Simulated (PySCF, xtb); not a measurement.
CH7BO, neutral, multiplicity 1. Atoms are numbered in the order given.

```xyz
10

B      0.6605    -0.2324    -0.2034
H      1.3066    -0.9831     0.4892
H      1.3336     0.5165    -0.8829
C     -0.6441    -0.8219    -0.8898
H     -1.2657    -0.0668    -1.3875
H     -1.2817    -1.3832    -0.1997
H     -0.3397    -1.5213    -1.6762
O      0.0558     0.8414     1.0047
H     -0.4524     1.5302     0.5602
H      0.8154     1.2694     1.4156
```

Geometry optimised at PBE0-D3(BJ)/def2-TZVP.

The numbers are results of C-PCM-PBE0/def2-SVP in PySCF, not measurements.

The values are the electrostatic part of the solvation free energy, E(continuum) − E(gas) at the gas-phase geometry, in a cavity of scaled van der Waals radii (PySCF's table); cavitation and dispersion terms are not included. In vacuum the orbital gap is 7.96 eV. The dipole moment in vacuum is 4.21 D.

| solvent | ε | ΔG(elec) (kcal/mol) | dipole (D) | gap (eV) |
|---|---|---|---|---|
| water | 78.36 | -11.2 | 5.04 | 9.29 |
| chloroform | 4.71 | -8.7 | 4.85 | 9.02 |
| dimethylsulfoxide | 46.83 | -11.1 | 5.03 | 9.28 |

For comparison, GFN2-xTB/ALPB(water) (xtb, at the GFN2-xTB geometry, all terms of that model) gives -13.5 kcal/mol.
